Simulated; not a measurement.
Ionisation of neutral mendelevium, [Rn] 5f13 7s2, to [Rn] 5f13 7s1 as the strength of local exchange is varied. Calculated with a radial shooting solver on a logarithmic mesh with Libxc functionals: scalar-relativistic Kohn-Sham, Slater X-alpha exchange (alpha = 2/3 is LDA exchange), no correlation, spin-unpolarised, spherical densities, finite nucleus; Fermi nuclear charge, rms radius 5.89 fm (estimated from 0.836 A^(1/3) + 0.57 fm).

\begin{tabular}{lrrrrr}
alpha & E(Md) (hartree) & exchange (hartree) & IE (eV) & -e of the level emptied (eV) & <r> of it (bohr) \\ \hline
0.667 & -35580.7341 & -533.3154 & 6.146 & 3.419 (7s) & 3.865 \\
0.684 & -35594.4640 & -547.1350 & 6.237 & 3.500 (7s) & 3.846 \\
0.739 & -35638.9233 & -591.9217 & 6.535 & 3.771 (7s) & 3.785 \\
0.773 & -35666.4370 & -619.6664 & 6.724 & 3.942 (7s) & 3.749 \\
0.811 & -35697.2145 & -650.7279 & 6.938 & 4.138 (7s) & 3.710 \\
0.885 & -35757.2310 & -711.3753 & 7.364 & 4.531 (7s) & 3.635 \\
0.943 & -35804.3461 & -759.0570 & 7.708 & 4.850 (7s) & 3.579 \\
\end{tabular}

NIST Atomic Spectra Database: 6.6 +/- 0.07 eV (semi-empirical). The Delta-SCF value meets it near alpha = 0.75. Spin polarisation and multiplet splitting are left out, so open shells lie too high by an amount that depends on their filling. Spin-orbit splitting is averaged out at the scalar-relativistic level.

Beside tabulated values, note that spin-unpolarised runs miss the spin-polarisation part of the exchange energy of open shells, and scalar-relativistic runs lack spin-orbit coupling.

Timing: 14 timed runs behind this needed 0.16 to 0.18 s of wall time each (median 0.17 s), on one thread (processor not recorded).
